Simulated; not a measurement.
Relaxation of Cl4HSi2 (intended: SMILES Cl[SiH][Si](Cl)(Cl)Cl; torsions set: Cl1-Si2-Si3-Cl4 = 90 deg). Method: PBE0/def2-TZVP, unrestricted.

Input:
```yaml
crystal:
  periodic: [false, false, false]
  atoms:
    - { symbol: Cl, position_ang: [2.5637, -1.1987, -0.0483] }
    - { symbol: Si, position_ang: [1.2494, 0.1786, -0.7149] }
    - { symbol: Si, position_ang: [-0.8665, -0.033, 0.1626] }
    - { symbol: Cl, position_ang: [-1.3627, 0.9412, 1.8831] }
    - { symbol: Cl, position_ang: [-1.2874, -1.9938, 0.5057] }
    - { symbol: Cl, position_ang: [-2.1676, 0.6138, -1.2624] }
    - { symbol: H, position_ang: [1.8708, 1.492, -0.5257] }
basis:
  gaussian: { orbitals: def2-TZVP }
hamiltonian:
  xc: pbe0
magnetization:
  spin_polarized: true
  initial_magnetization: 1
relax:
  f_tol: 0.004
  max_steps: 150
  escape_saddle: false
```

Output:

```
[...]
relax step   4: F+E_penalty+E_count = -65845.78996979 eV  Δ(F+E_penalty+E_count) = -7.062e-3 eV  max|allowed force component| = 1.170e-1 eV/Å  Δτ_max = 0.1443 Å  (33 SCF iters, accepted)
these checks for a lower state are left out or cut short: starts, cluster_reference, orbital_swaps, neighbouring_geometries, increment
integrals: 0.24 GiB planned
1652 factors; their error is unknown
mean field: 2.74 GiB planned
mean field -65845.79455957 eV, -2419.7883181815 hartree, gradient 5.7e-5 eV, S^2 0.753998; 0 other end points of the search recorded, 0 dependent functions left out
the calculation of the forces begins
reference -65845.79459428 eV, -2419.7883194572 hartree; 49, 48 occupied and 179, 180 virtual orbitals, 1652 factors
relax step   5: F+E_penalty+E_count = -65845.79455957 eV  Δ(F+E_penalty+E_count) = -4.590e-3 eV  max|allowed force component| = 7.441e-2 eV/Å  Δτ_max = 0.0327 Å  (31 SCF iters, accepted)
these checks for a lower state are left out or cut short: starts, cluster_reference, orbital_swaps, neighbouring_geometries, increment
integrals: 0.24 GiB planned
1652 factors; their error is unknown
mean field: 2.74 GiB planned
mean field -65845.79878573 eV, -2419.7884734902 hartree, gradient 2.6e-5 eV, S^2 0.753992; 0 other end points of the search recorded, 0 dependent functions left out
the calculation of the forces begins
reference -65845.79882040 eV, -2419.7884747641 hartree; 49, 48 occupied and 179, 180 virtual orbitals, 1652 factors
relax step   6: F+E_penalty+E_count = -65845.79878573 eV  Δ(F+E_penalty+E_count) = -4.226e-3 eV  max|allowed force component| = 3.717e-2 eV/Å  Δτ_max = 0.0671 Å  (33 SCF iters, accepted)
these checks for a lower state are left out or cut short: starts, cluster_reference, orbital_swaps, neighbouring_geometries, increment
integrals: 0.24 GiB planned
1652 factors; their error is unknown
mean field: 2.75 GiB planned
mean field -65845.80466232 eV, -2419.7886894507 hartree, gradient 2.1e-5 eV, S^2 0.754005; 0 other end points of the search recorded, 0 dependent functions left out
the calculation of the forces begins
reference -65845.80469703 eV, -2419.7886907263 hartree; 49, 48 occupied and 179, 180 virtual orbitals, 1652 factors
relax step   7: F+E_penalty+E_count = -65845.80466232 eV  Δ(F+E_penalty+E_count) = -5.877e-3 eV  max|allowed force component| = 2.043e-1 eV/Å  Δτ_max = 0.1951 Å  (33 SCF iters, accepted)
these checks for a lower state are left out or cut short: starts, cluster_reference, orbital_swaps, neighbouring_geometries, increment
integrals: 0.24 GiB planned
1652 factors; their error is unknown
mean field: 2.75 GiB planned
mean field -65845.80729353 eV, -2419.7887861459 hartree, gradient 6.4e-5 eV, S^2 0.754012; 0 other end points of the search recorded, 0 dependent functions left out
the calculation of the forces begins
reference -65845.80732823 eV, -2419.7887874211 hartree; 49, 48 occupied and 179, 180 virtual orbitals, 1652 factors
relax step   8: F+E_penalty+E_count = -65845.80729353 eV  Δ(F+E_penalty+E_count) = -2.631e-3 eV  max|allowed force component| = 1.209e-1 eV/Å  Δτ_max = 0.0176 Å  (30 SCF iters, accepted)
these checks for a lower state are left out or cut short: starts, cluster_reference, orbital_swaps, neighbouring_geometries, increment
integrals: 0.24 GiB planned
1652 factors; their error is unknown
mean field: 2.74 GiB planned
mean field evaluation 64: about -65845.8108 eV, gradient 1.5e-4 eV
mean field -65845.81077755 eV, -2419.7889141816 hartree, gradient 1.9e-5 eV, S^2 0.754038; 0 other end points of the search recorded, 0 dependent functions left out
the calculation of the forces begins
reference -65845.81081228 eV, -2419.7889154577 hartree; 49, 48 occupied and 179, 180 virtual orbitals, 1652 factors
relax step   9: F+E_penalty+E_count = -65845.81077755 eV  Δ(F+E_penalty+E_count) = -3.484e-3 eV  max|allowed force component| = 3.367e-2 eV/Å  Δτ_max = 0.0834 Å  (33 SCF iters, accepted)
these checks for a lower state are left out or cut short: starts, cluster_reference, orbital_swaps, neighbouring_geometries, increment
integrals: 0.24 GiB planned
1652 factors; their error is unknown
mean field: 2.74 GiB planned
mean field -65845.81060358 eV, -2419.7889077879 hartree, gradient 1.7e-5 eV, S^2 0.754043; 0 other end points of the search recorded, 0 dependent functions left out
the calculation of the forces begins
reference -65845.81063828 eV, -2419.7889090635 hartree; 49, 48 occupied and 179, 180 virtual orbitals, 1652 factors
relax step  10: F+E_penalty+E_count = -65845.81060358 eV  Δ(F+E_penalty+E_count) = +1.740e-4 eV  max|allowed force component| = 9.781e-2 eV/Å  Δτ_max = 0.0857 Å  (33 SCF iters, rejected (line search))
these checks for a lower state are left out or cut short: starts, cluster_reference, orbital_swaps, neighbouring_geometries, increment
integrals: 0.24 GiB planned
1652 factors; their error is unknown
mean field: 2.74 GiB planned
mean field -65845.81160083 eV, -2419.7889444365 hartree, gradient 6.1e-5 eV, S^2 0.754049; 0 other end points of the search recorded, 0 dependent functions left out
the calculation of the forces begins
reference -65845.81163558 eV, -2419.7889457134 hartree; 49, 48 occupied and 179, 180 virtual orbitals, 1652 factors
relax step  11: F+E_penalty+E_count = -65845.81160083 eV  Δ(F+E_penalty+E_count) = -8.233e-4 eV  max|allowed force component| = 1.315e-2 eV/Å  Δτ_max = 0.0412 Å  (31 SCF iters, accepted)
these checks for a lower state are left out or cut short: starts, cluster_reference, orbital_swaps, neighbouring_geometries, increment
integrals: 0.24 GiB planned
1652 factors; their error is unknown
mean field: 2.74 GiB planned
mean field -65845.81192070 eV, -2419.7889561914 hartree, gradient 2.3e-5 eV, S^2 0.754055; 0 other end points of the search recorded, 0 dependent functions left out
the calculation of the forces begins
reference -65845.81195548 eV, -2419.7889574696 hartree; 49, 48 occupied and 179, 180 virtual orbitals, 1652 factors
relax step  12: F+E_penalty+E_count = -65845.81192070 eV  Δ(F+E_penalty+E_count) = -3.199e-4 eV  max|allowed force component| = 3.277e-2 eV/Å  Δτ_max = 0.0673 Å  (33 SCF iters, accepted)
these checks for a lower state are left out or cut short: starts, cluster_reference, orbital_swaps, neighbouring_geometries, increment
integrals: 0.24 GiB planned
1652 factors; their error is unknown
mean field: 2.74 GiB planned
mean field -65845.81200770 eV, -2419.7889593884 hartree, gradient 5.9e-5 eV, S^2 0.754066; 0 other end points of the search recorded, 0 dependent functions left out
the calculation of the forces begins
reference -65845.81204250 eV, -2419.7889606676 hartree; 49, 48 occupied and 179, 180 virtual orbitals, 1652 factors
relax step  13: F+E_penalty+E_count = -65845.81200770 eV  Δ(F+E_penalty+E_count) = -8.700e-5 eV  max|allowed force component| = 2.626e-2 eV/Å  Δτ_max = 0.0094 Å  (31 SCF iters, accepted)
these checks for a lower state are left out or cut short: starts, cluster_reference, orbital_swaps, neighbouring_geometries, increment
integrals: 0.24 GiB planned
1652 factors; their error is unknown
mean field: 2.74 GiB planned
mean field evaluation 96: about -65845.8121 eV, gradient 2.6e-5 eV
mean field -65845.81208007 eV, -2419.7889620483 hartree, gradient 2.6e-5 eV, S^2 0.754066; 0 other end points of the search recorded, 0 dependent functions left out
the calculation of the forces begins
reference -65845.81211488 eV, -2419.7889633272 hartree; 49, 48 occupied and 179, 180 virtual orbitals, 1652 factors
relax step  14: F+E_penalty+E_count = -65845.81208007 eV  Δ(F+E_penalty+E_count) = -7.238e-5 eV  max|allowed force component| = 3.485e-3 eV/Å  Δτ_max = 0.0045 Å  (27 SCF iters, accepted)
integrals: 0.24 GiB planned
1652 factors; their error is unknown
mean field: 2.74 GiB planned
mean field -65845.81208007 eV, -2419.7889620483 hartree, gradient 2.6e-5 eV, S^2 0.754066; 1 other end points of the search recorded, 0 dependent functions left out
the calculation of the forces begins
reference -65845.81211488 eV, -2419.7889633272 hartree; 49, 48 occupied and 179, 180 virtual orbitals, 1652 factors
Total energy: -65845.81211488 eV, -2419.7889633272 hartree
Atom 0 at     2.610650    -0.893050     0.489039 Å, force    -0.001243     0.000248    -0.000634 eV/Å
Atom 1 at     1.263211     0.033432    -0.749148 Å, force     0.000519     0.001085     0.001288 eV/Å
Atom 2 at    -0.891643    -0.113000     0.130112 Å, force     0.003485    -0.000592    -0.001815 eV/Å
Atom 3 at    -1.075924     0.714394     1.987284 Å, force    -0.000038     0.000875     0.001027 eV/Å
Atom 4 at    -1.463402    -2.065356     0.242357 Å, force    -0.000595    -0.000885     0.000171 eV/Å
Atom 5 at    -2.134511     0.878087    -1.152407 Å, force    -0.001012     0.000582    -0.000337 eV/Å
Atom 6 at     1.691320     1.445593    -0.947137 Å, force    -0.001116    -0.001314     0.000300 eV/Å
Dipole moment:     0.110255     0.100975    -0.172462 e Å
```

Vibrations at the relaxed geometry, end of the output:

```
the calculation of the forces begins
reference -65845.81209598 eV, -2419.7889626329 hartree; 49, 48 occupied and 179, 180 virtual orbitals, 1652 factors
Total energy: -65845.81210089 eV, -2419.7889628134 hartree
Atom 0 at     2.610650    -0.893050     0.489039 Å, force    -0.001352     0.000319    -0.000610 eV/Å
Atom 1 at     1.263211     0.033432    -0.749148 Å, force     0.000550     0.001038     0.001197 eV/Å
Atom 2 at    -0.891643    -0.113000     0.130112 Å, force     0.003481    -0.000552    -0.001740 eV/Å
Atom 3 at    -1.075924     0.714394     1.987284 Å, force     0.000076     0.000841     0.001087 eV/Å
Atom 4 at    -1.463402    -2.065355     0.242357 Å, force    -0.000609    -0.000918     0.000166 eV/Å
Atom 5 at    -2.134511     0.878087    -1.152407 Å, force    -0.001020     0.000581    -0.000454 eV/Å
Atom 6 at     1.691320     1.445593    -0.947137 Å, force    -0.001126    -0.001309     0.000353 eV/Å
Dipole moment:     0.110254     0.100976    -0.172469 e Å
Vibrations: 30.01 56.67 107.64 133.48 175.92 184.24 218.98 362.24 502.84 523.06 577.18 592.54 603.35 732.91 2202.56 cm⁻¹, zero-point energy 0.434169 eV
```

Outcome: the intended bonds are there; minimum. <S²> = 0.75. Bonds are judged by distance (1.2 times the sum of covalent radii, 1.32 for bridging hydrogen, 1.5 where pieces are held stiffly; atoms across a flat four-ring of two O, N, S or halogen bridges, and doubly bridged s-block atoms, are not joined).
